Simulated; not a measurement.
**Molecular dynamics of AlH4NSSi**

The input (input.yaml):

```yaml
crystal:
  periodic: [false, false, false]
  atoms:
    - { symbol: "N", position_ang: [-1.084022, 1.770703, -0.223234] }
    - { symbol: Al, position_ang: [-0.280495, 0.249647, -0.231485] }
    - { symbol: Si, position_ang: [1.035976, -1.328691, 0.516779] }
    - { symbol: S, position_ang: [-0.078699, -1.477497, -1.356384] }
    - { symbol: H, position_ang: [-0.999778, 2.491738, 0.510483] }
    - { symbol: H, position_ang: [-1.729041, 2.103606, -0.957663] }
    - { symbol: H, position_ang: [2.460351, -1.430053, 0.302044] }
    - { symbol: H, position_ang: [0.675718, -2.379454, 1.43946] }
basis:
  gaussian: { orbitals: STO-3G }
hamiltonian:
  xc: cam_b3lyp
md:
  timestep: 0.25
  n_steps: 266
  ensemble: nvt_langevin
  temperature: 200.0
  initial_velocities: maxwell_boltzmann
  seed: 558698
  friction: 0.02
scf:
  lower_state_search: "off"
```

Command:

```bash
$ dft run input.yaml --threads 1 --pin off --max-ram 2048MiB --backend cpu --events-out ev --progress --plain --runs-dir out
```

It starts from a relaxed structure.

Output, in part (one step line in 9, the closing report, with atoms numbered from 0):

```
md step     0: t =     0.00 fs  T =   175.0 K  F+E_penalty+E_count = -26552.72794335 eV  E_kin = 0.180964 eV  (12 SCF iters)
md step     9: t =     2.25 fs  T =   145.9 K  F+E_penalty+E_count = -26552.67920915 eV  E_kin = 0.150834 eV  (13 SCF iters)
md step    18: t =     4.50 fs  T =   140.2 K  F+E_penalty+E_count = -26552.68380346 eV  E_kin = 0.144935 eV  (13 SCF iters)
md step    27: t =     6.75 fs  T =   153.6 K  F+E_penalty+E_count = -26552.70403776 eV  E_kin = 0.158811 eV  (13 SCF iters)
md step    36: t =     9.00 fs  T =   123.0 K  F+E_penalty+E_count = -26552.64247038 eV  E_kin = 0.127176 eV  (13 SCF iters)
md step    45: t =    11.25 fs  T =   130.8 K  F+E_penalty+E_count = -26552.64648821 eV  E_kin = 0.135277 eV  (13 SCF iters)
md step    54: t =    13.50 fs  T =   137.1 K  F+E_penalty+E_count = -26552.69458611 eV  E_kin = 0.141722 eV  (13 SCF iters)
md step    63: t =    15.75 fs  T =    90.2 K  F+E_penalty+E_count = -26552.65828958 eV  E_kin = 0.093226 eV  (13 SCF iters)
md step    72: t =    18.00 fs  T =   114.5 K  F+E_penalty+E_count = -26552.66959807 eV  E_kin = 0.118388 eV  (13 SCF iters)
md step    81: t =    20.25 fs  T =    99.5 K  F+E_penalty+E_count = -26552.64966625 eV  E_kin = 0.102895 eV  (13 SCF iters)
md step    90: t =    22.50 fs  T =    84.7 K  F+E_penalty+E_count = -26552.60355911 eV  E_kin = 0.087571 eV  (12 SCF iters)
md step    99: t =    24.75 fs  T =    73.4 K  F+E_penalty+E_count = -26552.60569731 eV  E_kin = 0.075919 eV  (13 SCF iters)
md step   108: t =    27.00 fs  T =    86.4 K  F+E_penalty+E_count = -26552.60558738 eV  E_kin = 0.089303 eV  (13 SCF iters)
md step   117: t =    29.25 fs  T =    82.0 K  F+E_penalty+E_count = -26552.60287565 eV  E_kin = 0.084764 eV  (13 SCF iters)
md step   126: t =    31.50 fs  T =   142.7 K  F+E_penalty+E_count = -26552.63017868 eV  E_kin = 0.147589 eV  (14 SCF iters)
md step   135: t =    33.75 fs  T =   127.1 K  F+E_penalty+E_count = -26552.60983758 eV  E_kin = 0.131478 eV  (13 SCF iters)
md step   144: t =    36.00 fs  T =   126.3 K  F+E_penalty+E_count = -26552.59810597 eV  E_kin = 0.130619 eV  (13 SCF iters)
md step   153: t =    38.25 fs  T =   143.5 K  F+E_penalty+E_count = -26552.61182286 eV  E_kin = 0.148408 eV  (13 SCF iters)
md step   162: t =    40.50 fs  T =   139.9 K  F+E_penalty+E_count = -26552.59330024 eV  E_kin = 0.144698 eV  (13 SCF iters)
md step   171: t =    42.75 fs  T =   150.6 K  F+E_penalty+E_count = -26552.62022227 eV  E_kin = 0.155735 eV  (13 SCF iters)
md step   180: t =    45.00 fs  T =   158.2 K  F+E_penalty+E_count = -26552.61277940 eV  E_kin = 0.163571 eV  (13 SCF iters)
md step   189: t =    47.25 fs  T =   195.4 K  F+E_penalty+E_count = -26552.61726591 eV  E_kin = 0.202108 eV  (13 SCF iters)
md step   198: t =    49.50 fs  T =   210.8 K  F+E_penalty+E_count = -26552.63725275 eV  E_kin = 0.217987 eV  (14 SCF iters)
md step   207: t =    51.75 fs  T =   198.6 K  F+E_penalty+E_count = -26552.63254347 eV  E_kin = 0.205373 eV  (14 SCF iters)
md step   216: t =    54.00 fs  T =   163.7 K  F+E_penalty+E_count = -26552.61505597 eV  E_kin = 0.169239 eV  (13 SCF iters)
md step   225: t =    56.25 fs  T =   148.9 K  F+E_penalty+E_count = -26552.61944948 eV  E_kin = 0.153965 eV  (13 SCF iters)
md step   234: t =    58.50 fs  T =   141.6 K  F+E_penalty+E_count = -26552.61447675 eV  E_kin = 0.146392 eV  (13 SCF iters)
md step   243: t =    60.75 fs  T =   149.5 K  F+E_penalty+E_count = -26552.58921891 eV  E_kin = 0.154549 eV  (13 SCF iters)
md step   252: t =    63.00 fs  T =   111.2 K  F+E_penalty+E_count = -26552.54613250 eV  E_kin = 0.114986 eV  (13 SCF iters)
md step   261: t =    65.25 fs  T =    93.7 K  F+E_penalty+E_count = -26552.53997579 eV  E_kin = 0.096886 eV  (13 SCF iters)
md step   266: t =    66.50 fs  T =   123.2 K  F+E_penalty+E_count = -26552.56118817 eV  E_kin = 0.127450 eV  (13 SCF iters)
Total energy: -26552.56128177 eV, -975.7886291327 hartree
Atom 0 at    -1.215201     1.795024    -0.293636 Å, force    -0.113464     0.799277     0.861269 eV/Å
Atom 1 at    -0.312674     0.347094    -0.422669 Å, force    -0.222432     0.252776     0.160394 eV/Å
Atom 2 at     1.022763    -1.109878     0.450201 Å, force     0.272152    -0.259323     0.576640 eV/Å
Atom 3 at    -0.179220    -1.492044    -1.307525 Å, force     0.001142    -0.479404    -0.824523 eV/Å
Atom 4 at    -1.138737     2.364998     0.574585 Å, force     0.247986    -0.080028    -0.231611 eV/Å
Atom 5 at    -2.157443     1.985090    -0.650236 Å, force    -0.360500    -0.133914    -0.604556 eV/Å
Atom 6 at     2.434230    -1.321020     0.347653 Å, force     0.330863     0.044810    -0.403536 eV/Å
Atom 7 at     0.621804    -2.059034     1.438681 Å, force    -0.155745    -0.144194     0.465922 eV/Å
Dipole moment:    -0.222579     0.622348     0.175737 e Å
```

All steps were run. The mean temperature of the second half is 25 % below the set value. A run of 0.067 ps of so small a system gives no equilibrium averages. Limits of this set-up: minimal basis.

The same pairs are bonded in the first frame and the last. Pairs count as bonded within 1.25 times the sum of covalent radii (0.12 Å more for H–H).

Last frame:

```xyz
8
Properties=species:S:1:pos:R:3
N -1.215 1.795 -0.294
Al -0.313 0.347 -0.423
Si 1.023 -1.110 0.450
S -0.179 -1.492 -1.308
H -1.139 2.365 0.575
H -2.157 1.985 -0.650
H 2.434 -1.321 0.348
H 0.622 -2.059 1.439
```

Run time: 4.9 min on 1 thread of Arm Neoverse V2 (shared host), peak memory 0.089 GiB.
